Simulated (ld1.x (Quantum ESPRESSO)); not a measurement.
# Pseudopotential generation for americium (Am): PAW, PBE, scalar-relativistic.

americium, PAW, made with ld1.x (Quantum ESPRESSO) 7.5 (PBE, scalar-relativistic). Core [Xe] 4f14 5d10, reference 5f7 6s2 6p6 6d0.5 7s1.5 7p0. Waves: 6s (bound): rcut 1.75, rcutus 1.95 bohr; 7s (bound): rcut 1.75, rcutus 1.95 bohr; 6p (bound): rcut 2.40, rcutus 2.55 bohr; 7p (bound, empty): rcut 2.40, rcutus 2.55 bohr; 6d (bound): rcut 2.85, rcutus 3.15 bohr; 6d channel at 0.6 Ry: rcut 2.85, rcutus 3.15 bohr; 5f (bound): rcut 1.70, rcutus 2.00 bohr; 5f channel at 1.65 Ry: rcut 1.70, rcutus 2.00 bohr. Local part: all-electron potential smoothed inside 2.80 bohr (lloc = -2). Core correction: Bessel-smoothed model core, default radius (core density twice the valence density). Augmentation charge: BG, radius 1.25 bohr.

All-electron outer shells of the reference configuration (PBE, scalar-relativistic, ld1.x):

| shell | level (eV) | outermost node (bohr) | outermost maximum (bohr) |
| --- | --- | --- | --- |
| 5p | -232.56 | 0.39 | 0.67 |
| 5d | -110.94 | 0.41 | 0.75 |
| 6s | -50.57 | 0.73 | 1.26 |
| 6p | -22.63 | 0.83 | 1.52 |
| 7s | -3.80 | 1.66 | 3.43 |
| 5f | -2.30 | 0.41 | 0.96 |
| 6d | -1.08 | 1.01 | 2.48 |
| 7p | -0.94 | 2.15 | 5.25 |

(1) Is the overlap operator S = 1 + Σ q|β⟩⟨β| positive definite (Bessel basis up to 400 Ry)?

## Answers

(1) No: its lowest eigenvalue is -2.228, in the d channel, so the generalised eigenproblem breaks down once the basis is large enough.

Its largest configuration-test error is -58 meV (5f7 6s2 6p6 6d0 7s0 7p0). Test run stopped at test 4 of 7 (negative rho).

The ghost test of this file was not conclusive. Its overlap operator is not positive definite in a basis up to 400 Ry (lowest eigenvalue d -2.23), so the file is unfit for use: the generalised eigenproblem breaks down once the basis is large enough, and its test numbers describe a broken file.

Run time: the calculation behind this took 2.4 s (wall time) on one thread (processor not recorded).
